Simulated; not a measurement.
A set of 12 reactions (substitution), with CCSD(T)/CBS values in kJ/mol:

```json
{"reaction": "`C[Se][SiH2]S` + `[OH][Mo]([OH])([F])([F])([F])[F]` → `C[O][Mo]([OH])([F])([F])([F])[F]` + `S[SiH2][SeH]`", "ΔE": "13.0"}
{"reaction": "`CBOC(C)=O` + `C#CN` → `C#CNC(C)=O` + `CBO`", "ΔE": "-23.0"}
{"reaction": "`NCB(O)O` + `[OH][GeH3]` → `NC[O][GeH3]` + `OBO`", "ΔE": "63.1"}
{"reaction": "`OCC1=CB1` + `NCS` → `NCSCO` + `B1C=C1`", "ΔE": "3.3"}
{"reaction": "`CBOC(C)=O` + `[OH][In]([Cl])[Br]` → `C[O][In]([Cl])[Br]` + `BOC(C)=O`", "ΔE": "115.6"}
{"reaction": "`[CH3][AlH][CH2]S` + CH₃OH → `COCS` + `[CH3][AlH2]`", "ΔE": "85.6"}
{"reaction": "`OC[S][GeH3]` + `N[SiH2]S` → `OCN[SiH2]S` + `[SH][GeH3]`", "ΔE": "-6.1"}
{"reaction": "`BCCBC` + `[F][GeH2][SH]` → `BC[S][GeH2][F]` + `CBC`", "ΔE": "-4.3"}
{"reaction": "`CC#[C][GeH3]` + `OC=S` → `CC#COC=S` + GeH₄", "ΔE": "135.3"}
{"reaction": "`C[O][Sn][O]C` + `[OH][Ti]([SH])([Cl])[Cl]` → `C[S][Ti]([OH])([Cl])[Cl]` + `C[O][Sn][OH]`", "ΔE": "-59.0"}
{"reaction": "`[CH3][GeH]([Cl])[CH]=O` + `CBO` → `CBOC=O` + `[CH3][GeH2][Cl]`", "ΔE": "-18.5"}
{"reaction": "`C=C/C=C/C` + `BN` → `BNC=C` + `C=CC`", "ΔE": "33.1"}
```

Program: an electronic-structure code. Geometries: PBE0-D4/def2-TZVP. ΔE: electronic, gas phase. CCSD(T)/CBS is the MP2 limit (def2-TZVPP, def2-QZVPP) plus CCSD(T) − MP2 in def2-TZVPP, frozen cores. This one scheme is used for every species. DFT in def2-TZVPP. B3LYP here is the variant with VWN-RPA as its local correlation; programs differ in this. def2 core potentials past Kr. For Br, Ge, In, Mo, Se, Sn, Ti outer-core shells are correlated without core-valence functions, which leaves a few kJ/mol of doubt a bond. Scalar relativity is left out up to krypton. One conformer a species, not always the lowest. Close contacts that the SMILES don't draw, and that count in the energies: S···Al 2.50 Å in `[CH3][AlH][CH2]S`.

(1) Give the mean, mean absolute and largest difference (level minus CCSD(T)/CBS, kJ/mol) for: PBE-D4, r2SCAN-D4, PBE0-D4, B3LYP-D4, ωB97X-V, PBE, r2SCAN, PBE0, HF/def2-TZVPP, CCSD/def2-TZVPP, HF/def2-QZVPP, MP2/def2-QZVPP, HF/CBS(def2), CCSD/CBS(def2). (An estimate is asked.)

The largest T1 diagnostic in the set is 0.026, for `[OH][Ti]([SH])([Cl])[Cl]` (customary mark 0.02).

CCSD(T)/CBS is a level of theory with its own doubt, and the functionals carry their triple-zeta basis error, so these figures describe this set and don't rank the functionals.

Answers

(1) Computed: 
```
          level  mean  mean absolute  largest
         PBE-D4  -2.3            3.5    -21.7
      r2SCAN-D4  -1.4            3.1    -12.6
        PBE0-D4  -1.1            3.2    -14.9
       B3LYP-D4  -3.6            5.2    -16.7
        ωB97X-V  -2.8            5.4    -11.8
            PBE  -2.2            3.9    -21.5
         r2SCAN  -1.4            3.1    -12.4
           PBE0  -1.1            3.5    -14.7
  HF/def2-TZVPP  -4.6           11.6    -24.3
CCSD/def2-TZVPP  -0.4            3.6      8.1
  HF/def2-QZVPP  -4.6           11.8    -24.5
 MP2/def2-QZVPP   0.6            2.8     -5.9
   HF/CBS(def2)  -4.6           11.9    -24.5
 CCSD/CBS(def2)   0.3            1.3      3.7
```

Wall times of runs on species here (5 to 15 atoms): PBE-D4/def2-TZVPP single point (46 runs), 0.4 to 9.6 s each on 2 to 4 threads, plus one NVIDIA H100 GPU for 3 of the runs; r2SCAN-D4/def2-TZVPP single point (46 runs), 0.75 to 8.5 s each on 2 to 4 threads, plus one NVIDIA H100 GPU for 3 of the runs; wB97X-V/def2-TZVPP single point (46 runs), 1 to 18 s each on 2 to 4 threads, plus one NVIDIA H100 GPU for 3 of the runs; MP2/def2-QZVPP single point (35 runs), 6.5 to 34 s each on 2 to 4 threads, plus one NVIDIA H100 GPU for 4 of the runs; CCSD(T)/def2-QZVPP single point (11 runs), 18 s to 6.2 min each on 2 to 4 threads, plus one NVIDIA H100 GPU for 3 of the runs; PBE0-D4/def2-TZVP vibrational analysis (32 runs), 9 s to 3.6 min each on 2 to 4 threads, plus one NVIDIA H100 GPU for 3 of the runs. They ran on various AMD EPYC, Arm Neoverse and Intel Xeon processors (where recorded). Some hosts and some GPUs were shared with other jobs. The program was a development build.
